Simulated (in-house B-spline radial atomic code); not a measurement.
## Removing one electron from Fl¹¹⁰⁺

Closed shell [He] 2s2. Computed with a B-spline radial code for spherical atoms: Koopmans values of Dirac-Hartree-Fock plus a diagonal self-energy, in second order or with its direct term screened (direct RPA, with the hole-particle interaction, or full time-dependent Hartree-Fock), linearised in energy; no-pair Dirac-Coulomb Hamiltonian, finite nucleus. Shifts add to the Koopmans value (the ΔSCF shift is orbital relaxation alone); the final value takes TDHF screening with Breit and QED.

The configuration is carried over from the isoelectronic series.

Command:
```bash
python run_mb.py task.json out
```
Settings (nuclear radius in fm, box in bohr, cutoff in hartree):
```
basis_form          2
Z                   114
core_configuration  [He] 2s2
rms_radius          6.10357
mass_number         290
speed_of_light      137.036
box_radius          1.476
lmax                7
intervals           54
virtual_cutoff      51984.0
```

Time taken, with all properties: 1.3 s on 1 thread of AMD EPYC 7R43 64-Core Processor, with other jobs on the host.

Energies in eV:

| subshell | Koopmans | ΔSCF shift | second order | direct RPA | hole-particle | TDHF | Breit + QED | final |
| --- | --- | --- | --- | --- | --- | --- | --- | --- |
| 2s1/2 | 57348.98 | -0.643 | ? | ? | ? | ? | ? | ? |

Task: What does the self-energy do to 2s1/2?

Result: It shifts the removal energy by 7.196 eV in second order, 6.459 with direct RPA, 7.532 with the hole-particle term and 6.960 with TDHF screening (quasi-particle weight 0.996); Breit and QED add -222.417 eV. The final value is 57133.52 eV.
